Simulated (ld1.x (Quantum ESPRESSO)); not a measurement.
# Building the TM potential for Ra (Z = 88) (PBE, scalar-relativistic).

```json
{
 "Element": "radium",
 "Generator": "ld1.x (Quantum ESPRESSO) 7.5",
 "Type": "norm-conserving Troullier–Martins (Kleinman–Bylander form)",
 "Functional": "PBE",
 "Relativity": "scalar-relativistic",
 "Frozen core": "[Rn]",
 "Valence charge": "2",
 "Reference configuration": "6d0 7s1 7p0 (charge +1)",
 "Partial waves": "7s (bound): rc 3.95 bohr; 7p (bound, empty): rc 4.20 bohr; 6d (bound, empty): rc 2.80 bohr",
 "Local potential": "the d channel",
 "Core correction": "a·sin(br)/r model core inside 2.05 bohr"
}
```

All-electron outer shells of the reference configuration (PBE, scalar-relativistic, ld1.x):

```csv
shell,level (eV),outermost node (bohr),outermost maximum (bohr)
6p,-22.20,0.98,1.84
7s,-7.71,1.98,3.80
6d,-6.12,1.22,2.82
7p,-4.66,2.51,5.07
```

Task: Does the generator finish with these settings?

Result: Yes, a potential is produced and its reference levels are reproduced.

Task: Estimate the cutoffs (Ry, on a coarse ladder) from which the occupation-weighted sum of valence levels, in a spherical-Bessel basis at the reference potential, stays within 10 and 1 mRy of its value at 400 Ry.

Result: 6 Ry and 6 Ry.

Task: What does a ghost test show?

Result: Ghost states, extra bound levels that the all-electron valence spectrum of the same l lacks: s at -6.6 eV, p at -1.93 eV. A true bound ghost makes a file unfit for plane-wave use. The logarithmic derivative shows an extra or strongly shifted pseudo pole above the reference energy (p near -0.12 Ry).

Its largest configuration-test error is -37 meV (6d1 7s0 7p0). 4 of 7 tests not solved or not reliable. Not counted: 6d1 7s1 7p0 (solver errors, printed error -9.7 eV); 6d0 7s2 7p0 (solver errors, printed error -7.1 eV); 6d0 7s1 7p1 (solver errors, printed error -5.8 eV); 1 more.

The calculation behind this took 2.1 s (wall time) on one thread (processor not recorded).
